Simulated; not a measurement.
Results of a calculation; reference values are marked as such.
Problem. Fl, 114 electrons, occupied as [Rn] 5f14 6d10 7p4 (a chosen configuration; the ground configuration is not known). Code: a radial shooting solver on a logarithmic mesh with Libxc functionals. Model: scalar-relativistic Kohn-Sham, MS2 meta-GGA, spin-polarised, spherical densities, finite nucleus; open shells are filled with parallel spins first (spin-orbit coupling, left out, can overturn this in heavy ions); meta-GGA in the generalised Kohn-Sham scheme; Fermi nuclear charge, rms radius 6.1 fm (estimated from 0.836 A^(1/3) + 0.57 fm). Some entries of the table are withheld. Estimate them.

orbital,occ.,eigenvalue (Ry),r(max) (bohr),<r> (bohr)
1s up,1,-14841.75,0.005002,0.009466
1s down,1,-14841.75,0.005002,0.009466
2s up,1,-3050.680,0.03305,0.03977
2s down,1,-3050.679,0.03305,0.03977
2p up,3,-2260.298,0.03107,0.04059
2p down,3,-2260.297,0.03107,0.04059
3s up,1,-821.9614,0.09610,0.1041
3s down,1,-821.9603,0.09610,0.1041
3p up,3,-611.5713,0.1054,0.1145
3p down,3,-611.5703,0.1054,0.1145
3d up,5,-488.6238,0.08760,0.1060
3d down,5,-488.6230,0.08760,0.1060
4s up,1,-237.5328,0.2134,0.2221
4s down,1,-237.5319,0.2134,0.2221
4p up,3,-169.5213,0.2404,0.2509
4p down,3,-169.5205,0.2404,0.2509
4d up,5,-122.6899,0.2434,0.2594
4d down,5,-122.6890,0.2434,0.2594
4f up,7,-79.95384,0.2050,0.2458
4f down,7,-79.95288,0.2050,0.2458
5s up,1,-62.97508,0.4244,0.4375
5s down,1,-62.97488,0.4244,0.4375
5p down,3,-40.34881,0.4888,0.5082
5p up,3,-40.34807,0.4888,0.5082
5d up,5,-23.18091,0.5367,0.5716
5d down,5,-23.18060,0.5367,0.5716
6s up,1,-12.23213,0.8357,0.8842
6s down,1,-12.22946,0.8357,0.8844
5f up,7,-7.56627,0.5879,0.6724
5f down,7,-7.56384,0.5879,0.6724
6p up,3,(1),1.016,(2)
6p down,3,(3),1.016,(4)
6d up,5,-1.55934,1.288,1.522
6d down,5,-1.54096,1.285,1.508
7s up,0,(5),1.867,2.125
7s down,0,(6),1.853,2.100
7p up,3,-0.38987,2.698,3.220
7p down,1,-0.30234,2.678,3.288

Solution. 
(1) 6p up eigenvalue (Ry): -6.02673
(2) 6p up <r> (bohr): 1.105
(3) 6p down eigenvalue (Ry): -6.02639
(4) 6p down <r> (bohr): 1.104
(5) 7s up eigenvalue (Ry): -1.37532
(6) 7s down eigenvalue (Ry): -1.31317

The run behind this took 0.43 s of wall time on one thread of Arm Neoverse N1. The host was shared, so the time is rough.
